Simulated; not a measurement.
Reactions of F$_{2}$H$_{3}$InSi (`[F][In]([F])[SiH3]`).

Program: an electronic-structure code. Geometries: PBE0-D4/def2-TZVP. ΔE: electronic, gas phase. CBS: MP2 limit from def2 TZ/QZ plus the TZ coupled-cluster correction, frozen cores. Functionals use def2-TZVPP. Elements past krypton have def2 core potentials. For Br, Ge, In, Sn outer-core shells are correlated without core-valence functions, which leaves a few kJ/mol of doubt a bond. Scalar relativity is left out up to krypton. Each species was taken in one conformer, which may not be the lowest.

```json
{"reaction": "`[F][In]([F])[SiH3]` + `[NH2][AlH][CH2][SiH3]` → `[NH2][Al]([SiH3])[CH2][SiH3]` + `[F][InH][F]`", "CCSD/CBS(def2) (kJ/mol)": "40", "PBE0-D4 (kJ/mol)": "33", "B2PLYP (kJ/mol)": "42"}
{"reaction": "`[F][In]([F])[SiH3]` + `OCB(F)Br` → `O[CH2][In]([F])[F]` + `FB([SiH3])Br`", "CCSD/CBS(def2) (kJ/mol)": "102", "PBE0-D4 (kJ/mol)": "100", "B2PLYP (kJ/mol)": "96"}
{"reaction": "`[F][In]([F])[SiH3]` + `OC(F)(F)F` → `FC(F)(F)O[SiH3]` + `[F][InH][F]`", "CCSD/CBS(def2) (kJ/mol)": "-38", "PBE0-D4 (kJ/mol)": "-23", "B2PLYP (kJ/mol)": "-38"}
{"reaction": "`[F][In]([F])[SiH3]` + `[OH][SnH2][OH]` → `[OH][SnH2][O][SiH3]` + `[F][InH][F]`", "CCSD/CBS(def2) (kJ/mol)": "-59", "PBE0-D4 (kJ/mol)": "-43", "B2PLYP (kJ/mol)": "-56"}
{"reaction": "`[F][In]([F])[SiH3]` + `[OH][GeH]([F])[F]` → `[F][GeH]([F])[O][SiH3]` + `[F][InH][F]`", "CCSD/CBS(def2) (kJ/mol)": "-52", "PBE0-D4 (kJ/mol)": "-36", "B2PLYP (kJ/mol)": "-50"}
{"reaction": "`[F][In]([F])[SiH3]` + `C=C[Si](N)(Cl)OC` → `C=C[Si](N)(Cl)O[SiH3]` + `[CH3][In]([F])[F]`", "CCSD/CBS(def2) (kJ/mol)": "-153", "PBE0-D4 (kJ/mol)": "-133", "B2PLYP (kJ/mol)": "-148"}
{"reaction": "`[F][In]([F])[SiH3]` + `CSB(C)O` → `C[S][In]([F])[F]` + `CB(O)[SiH3]`", "CCSD/CBS(def2) (kJ/mol)": "70", "PBE0-D4 (kJ/mol)": "73", "B2PLYP (kJ/mol)": "72"}
{"reaction": "`[F][In]([F])[SiH3]` + `[SiH3][CH2][AlH][SiH3]` → `[F][InH][SiH3]` + `F[CH]([SiH3])[AlH][SiH3]`", "CCSD/CBS(def2) (kJ/mol)": "208", "PBE0-D4 (kJ/mol)": "192", "B2PLYP (kJ/mol)": "204"}
{"reaction": "`[F][In]([F])[SiH3]` + `FBN[SiH3]` → `[F][InH][SiH3]` + `FB(F)N[SiH3]`", "CCSD/CBS(def2) (kJ/mol)": "-67", "PBE0-D4 (kJ/mol)": "-75", "B2PLYP (kJ/mol)": "-66"}
{"reaction": "`[F][In]([F])[SiH3]` + `CCC(C)CO` → `O[CH2][In]([F])[SiH3]` + `CCC(C)F`", "CCSD/CBS(def2) (kJ/mol)": "141", "PBE0-D4 (kJ/mol)": "128", "B2PLYP (kJ/mol)": "132"}
```

(1) Give the CCSD(T)/CBS values in the same order. (Estimate.)

Largest T1 diagnostic: 0.017, for `[F][InH][F]`.

Results:

(1) The calculation gave: 39, 97, -36, -57, -50, -152, 70, 208, -64, 142 kJ/mol.

Wall times of runs on species here (4 to 18 atoms): PBE0-D4/def2-TZVPP single point (27 runs), 1.1 to 7 s each on 2 to 4 threads, plus one NVIDIA H100 GPU for 4 of the runs; PBE0-D4/def2-TZVP relaxation (27 runs), 14 s to 2.7 min each on 2 to 4 threads, plus one NVIDIA H100 GPU for 5 of the runs; CCSD(T)/def2-TZVPP single point (26 runs), 2.1 s to 5.3 min each on 2 to 4 threads, plus one NVIDIA H100 GPU for 7 of the runs; PBE0-D4/def2-TZVP vibrational analysis (18 runs), 33 s to 3.2 min each on 2 to 4 threads, plus one NVIDIA H100 GPU for one of the runs. They ran on various AMD EPYC, Arm Neoverse and Intel Xeon processors (where recorded). Some hosts and some GPUs were shared, so the times are rough. The program was a development build.
